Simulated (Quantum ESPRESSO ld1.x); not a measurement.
All-electron atom: Po XXIV in [Kr] 4d10 4f14 5s1. Calculated with ld1.x of Quantum ESPRESSO 7.5: Dirac Kohn-Sham, BLYP, spin-unpolarised, spherical densities, point nucleus. Some entries of the table are withheld. Estimate them.

orbital,occ.,eigenvalue (hartree),<r^2> (bohr^2)
1s1/2,2,(1),0.0003352
2s1/2,2,-638.649,0.005011
2p1/2,2,-614.737,(2)
2p3/2,4,-524.346,(3)
3s1/2,2,-170.743,0.03239
3p1/2,2,-159.946,0.02936
3p3/2,4,-139.590,0.03562
3d3/2,4,-122.015,0.02704
3d5/2,6,-117.708,0.02873
4s1/2,2,-55.2786,0.1525
4p1/2,2,-50.5475,0.1537
4p3/2,4,-45.4149,0.1824
4d3/2,4,-37.7307,0.1851
4d5/2,6,-36.7576,0.1943
4f5/2,6,-26.7250,0.1933
4f7/2,8,-26.4868,0.1977
5s1/2,1,-24.8112,0.5971
5p1/2,0,(4),0.6361
5p3/2,0,(5),0.7251
6s1/2,0,(6),1.701

Answer. 
(1) 1s1/2 eigenvalue (hartree): -3444.20
(2) 2p1/2 <r^2> (bohr^2): 0.003513
(3) 2p3/2 <r^2> (bohr^2): 0.004690
(4) 5p1/2 eigenvalue (hartree): -22.9173
(5) 5p3/2 eigenvalue (hartree): -21.4570
(6) 6s1/2 eigenvalue (hartree): -14.4990

The run behind this took 1.3 s on one thread (processor not recorded).
